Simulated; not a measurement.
Values are calculated unless marked as measured or tabulated.
Sc I, 21 electrons, occupied as [Ar] 3d1 4s2. Code: a radial shooting solver on a logarithmic mesh with Libxc functionals. Model: non-relativistic Kohn-Sham, SOGGA, spin-polarised, spherical densities, point nucleus; open shells are filled with parallel spins first.

Local quantities along the radius. ELF = 1/(1 + alpha^2) is the electron localisation function; alpha = (tau - tau_W)/tau_unif compares the Pauli kinetic energy density with that of the uniform gas (summed over spins); 4 pi r^2 rho is in e/bohr; r v_xc is r times the local exchange-correlation potential of spin up (hartree bohr).

| r (bohr) | ELF | alpha | 4 pi r^2 rho | r v_xc |
|---|---|---|---|---|
| 0.006203 | 1.000 | 0.01569 | 2.301 | -0.1224 |
| 0.008142 | 1.000 | 0.01751 | 3.655 | -0.1513 |
| 0.01069 | 1.000 | 0.02025 | 5.660 | -0.1869 |
| 0.01403 | 0.999 | 0.02451 | 8.478 | -0.2296 |
| 0.01841 | 0.999 | 0.03152 | 12.16 | -0.2792 |
| 0.02417 | 0.998 | 0.04389 | 16.49 | -0.3345 |
| 0.03172 | 0.995 | 0.06775 | 20.80 | -0.3922 |
| 0.04164 | 0.986 | 0.1190 | 23.92 | -0.4464 |
| 0.05466 | 0.944 | 0.2427 | 24.61 | -0.4891 |
| 0.07174 | 0.760 | 0.5616 | 22.56 | -0.5132 |
| 0.09417 | 0.395 | 1.239 | 19.39 | -0.5208 |
| 0.1236 | 0.262 | 1.680 | 18.36 | -0.5420 |
| 0.1622 | 0.454 | 1.097 | 21.34 | -0.6510 |
| 0.213 | 0.748 | 0.5812 | 25.56 | -0.7830 |
| 0.2795 | 0.849 | 0.4223 | 25.08 | -0.8583 |
| 0.3669 | 0.760 | 0.5619 | 17.80 | -0.8317 |
| 0.4816 | 0.247 | 1.747 | 9.518 | -0.7106 |
| 0.6321 | 0.154 | 2.340 | 6.956 | -0.6957 |
| 0.8297 | 0.690 | 0.6710 | 8.605 | -0.8954 |
| 1.089 | 0.851 | 0.4181 | 8.336 | -0.9980 |
| 1.429 | 0.723 | 0.6189 | 5.078 | -0.9336 |
| 1.876 | 0.262 | 1.678 | 2.150 | -0.7566 |
| 2.463 | 0.118 | 2.737 | 1.038 | -0.6377 |
| 3.233 | 0.526 | 0.9491 | 0.7844 | -0.7194 |
| 4.243 | 0.895 | 0.3423 | 0.5089 | -0.7101 |
| 5.57 | 0.921 | 0.2931 | 0.1962 | -0.5018 |
| 7.311 | 0.805 | 0.4924 | 0.04214 | -0.3975 |
| 9.596 | 0.297 | 1.538 | 0.004409 | -0.2175 |
| 12.6 | 0.010 | 9.845 | 0.0001873 | -0.08230 |

On this mesh the ELF has minima near r = 0.12, 0.55, 2.5 bohr, which separate the shells, and maxima near 0.28 (0.85), 1.1 (0.85), 4.9 (0.92).

Self-consistent cycle (total energy in hartree, residual of the potential): 1: -759.149997, 2e+00; 2: -759.287191, 1e+00; 3: -759.344882, 2e-01; 4: -759.345482, 2e-02; 5: -759.345537, 6e-04; 6: -759.345537, 6e-04; 7: -759.345537, 2e-05; 8: -759.345537, 3e-06; 9: -759.345537, 3e-06; 10: -759.345537, 8e-07; 11: -759.345537, 1e-07; 12: -759.345537, 4e-09.

Run time: the calculation behind this took 0.18 s of wall time on one thread of Arm Neoverse N1. The host was shared with other jobs.
